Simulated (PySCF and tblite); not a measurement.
Results of a calculation; reference values are marked as such.
C12H9F3, numbered as in [CH3:1][c:2]1[cH:3][cH:4][c:5]2[cH:6][cH:7][cH:8][cH:9][c:10]2[c:11]1[C:12]([F:13])([F:14])[F:15].

The ensemble was built from 45 distance-geometry starts (ETKDG and KDG, MMFF94s, GFN2-xTB) and rests on GFN2-xTB geometries. Free energies are PBE0-D3(BJ)/6-31G* single points with GFN2-xTB rigid-rotor and vibrational terms (modes under about 100 cm⁻¹ blended into free rotors). Symmetry numbers and mirror images are counted. Conformers within 2.5 kcal/mol (GFN2-xTB free energy) were kept, 2 at most. GIAO shieldings: PBE0/6-31G*. Shifts are against TMS (¹H), TMS (¹³C), CFCl3 (¹⁹F) at the same level. Codes: tblite and PySCF.

**Question.** Predict the averaged NMR shifts at 298.15 K.

**Answer.** ¹H: 8.66 (H9, 1H), 7.93 (H4, 1H), 7.89 (H6, 1H), 7.81 (H8, 1H), 7.68 (H7, 1H), 7.43 (H3, 1H), 2.77 (H1, 3H) ppm. ¹³C: 130.8 (C2), 128.9 (C12), 127.6 (C4), 125.3 (C5), 124.7 (C3), 124.7 (C10), 123.7 (C6), 122.5 (C8), 121.3 (C9), 120.3 (C7), 119.9 (C11), 24.3 (C1) ppm. ¹⁹F: -65.1 (F13/F14/F15) ppm.

Unscaled ¹⁹F shifts at such levels can be off by tens of ppm; differences between conformers or isomers are more reliable. Shifts are unscaled: against experiment ¹³C can be off by 15 ppm or more and ¹H by 0.8 ppm.

Cost: the run behind this (24 atoms in its input) needed 63 s (wall time) on one thread of Arm Neoverse V1. The host was shared with other jobs.
